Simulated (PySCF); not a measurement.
C4H12InN, singlet, at a GFN2-xTB geometry (such geometries of metal compounds can be far from the true shape) (core potentials on In). Base run: PySCF with DF-PBE/def2-SV(P).

The PySCF input:
```python
from pyscf import gto, scf, dft

mol = gto.M(
    atom='''
In    0.06486858    0.13215336    1.38255029
H    -1.54920281    0.34384959    1.91885801
H     1.29642679    0.15918696    2.58123066
N     0.73747459    0.19131284   -0.52646452
C    -0.04867631   -0.15350304   -1.69586478
C    -0.07325489   -1.67007359   -1.93135855
C    -1.47259653    0.35094453   -1.47054705
C     0.55845677    0.54230855   -2.92326115
H     1.68088978   -0.17730769   -0.61737581
H    -0.48038868   -2.16874394   -1.04654254
H    -0.69051124   -1.91986139   -2.79145690
H     0.93510847   -2.04349435   -2.10634039
H    -2.06959259    0.25233002   -2.37370055
H    -1.43754285    1.40014155   -1.17260371
H    -1.93913753   -0.22438725   -0.66592114
H    -0.02923661    0.33170815   -3.81328128
H     0.58163908    1.61699186   -2.75872882
H     1.57709175    0.19682326   -3.08766106
''',
    basis='def2-sv(p)',
    ecp={'In': 'def2-sv(p)'},
    verbose=4,
    max_memory=1800,
)

mf = dft.RKS(mol)
mf.xc = 'pbe'
mf = mf.density_fit(auxbasis='def2-universal-jkfit')
mf.kernel()
```

The job was repeated with other settings on one machine. Differences are taken from the largest basis of the def2 family in the series, which isn't the basis-set limit (def2-TZVPP: -404.298099 Eh). The cheapest run took around 40 core-seconds (rough).

```
setting     basis functions  cost, times the cheapest (rough)  difference in total energy (mEh)
----------  ---------------  --------------------------------  --------------------------------
def2-SV(P)              120                                 1                            281.39
def2-SVP                156                                 1                            252.17
def2-TZVP               277                                 3                              4.41
def2-TZVPP              373                                 3                         reference
```

Times come from a shared machine, hold the start-up and are rough. Total energies converge more slowly with the basis than energy differences do.
